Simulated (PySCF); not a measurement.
What settings do to a single point of [Ce(NC)2]+

The sound run of [Ce(NC)2]+ (singlet in the valence; each metal's 4f electrons, 1 of them, lie in its core potential, out of spins and levels) uses PySCF 2.14.0, RKS r2SCAN, Ce lcecp-1-SVP with ECP47, N def2-SVP, C def2-SVP; non-relativistic Hamiltonian with scalar-relativistic core potentials where named; density fitting; no spin-orbit coupling, grid (50, 194), threshold 1e-8 Eh and 55 cycles, at the relaxed geometry:

```xyz
5

Ce   -1.1643   -0.4074    0.0000
N     0.0559    0.0196    1.8054
C     0.7516    0.2629    2.7543
N     0.0559    0.0196   -1.8054
C     0.7516    0.2629   -2.7543
```

There Ce1 has a Mulliken charge of 1.67 e and the dipole about the centre of mass is 8.35 D. Each run below changes one thing and starts from free metal ions and neutral atoms unless it says otherwise; with 55 cycles, smearing, a level shift and second-order steps follow where DIIS fails, and their cycles count. Energy shifts count from the sound run. On f atoms grids over 110 angular points are at least (60, 302).

| change | outcome | cycles | energy shift (eV) | largest force component (eV/Å) | charge on Ce1 (e) | dipole about the centre of mass (D) |
| --- | --- | --- | --- | --- | --- | --- |
| all coordinates × 0.94 | converged | 9 | 0.99 | 7.19 | 1.57 | 7.79 |
| grid (15, 26) | converged | 9 | 2.18 | 1.36 | 1.70 | 8.33 |
| cycle limit 5 | not converged | 5 | – | – | – | – |
| threshold 0.001 | converged | 6 | 0.0001 | 0.02 | 1.67 | 8.33 |

Q: How does the run with this change end: start from a density of up to 30 smeared cycles (not counted)?

A: outcome converged, cycles 8, energy shift (eV) 0.0000, largest force component (eV/Å) 0.00, charge on Ce1 (e) 1.67, dipole about the centre of mass (D) 8.35.

Unsound on purpose, so not properties of the compound: grid (15, 26).

Forces carry noise of the integration grid, about 0.01 to 0.03 eV/Å.

No frequency check is given that shows the relaxed geometry to be a minimum. An lcecp potential fixes the number of 4f electrons, so in runs with it no electron can move into or out of that shell.

Timing: 7 timed runs behind this (inputs of 5 atoms; 1 unconverged or failed) lasted 1.5 to 98 s of wall time each (median 4.1 s), on 2 threads of Arm Neoverse V1. The hosts were shared with other jobs.
